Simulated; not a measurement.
Consider the substitution at a C–C bond: `CC(C)C#N` + `O[SiH]` → `CC(C)O[SiH]` + `C#N`.

Gas-phase electronic energies from the program, PBE0-D4/def2-TZVP geometries. CBS: MP2 limit from def2 TZ/QZ plus the TZ coupled-cluster correction, frozen cores. This one scheme is used for every species. DFT in def2-TZVPP. One conformer a species, not always the lowest.

```csv
level,ΔE (eV)
CAM-B3LYP-D4,0.59
revPBE,0.69
CAM-B3LYP,0.63
CCSD/def2-SVP,0.53
```

Q: What does CCSD(T)/CBS give? (Best estimate.)

A: Computed: +0.62 eV. The listed levels differ from it by -0.03, 0.07, 0.01, -0.09 eV.

Largest T1 diagnostic among the species: 0.016.

From PBE to PBE0 (25 % exact exchange), in def2-TZVPP and without D4, ΔE moves by +0.04 eV. Leaving LDA and LC-ωPBE aside and taking each functional with its dispersion term where it has one, the values, not all of them listed here, spread over 0.16 eV, from BLYP-D4 to PBE-QIDH. LDA lies −0.04 eV from PBE without D4. At CCSD(T), def2-SVP lies −0.11 eV from the extrapolated value and def2-TZVPP −0.01 eV.

CCSD(T)/CBS has its own doubt, a few kJ/mol and more with outer-core shells, so smaller differences from it don't rank the levels.

Wall-clock times of runs on species here (3 to 13 atoms): BLYP-D4/def2-TZVPP single point (4 runs), 0.3 to 2.4 s each; PBE0-D4/def2-TZVP vibrational analysis (4 runs), 3.6 s to 3.2 min each. They ran on 2 to 4 threads of various Arm Neoverse and Intel Xeon processors (where recorded). Some hosts were shared, so the times are rough. The program was a development build.
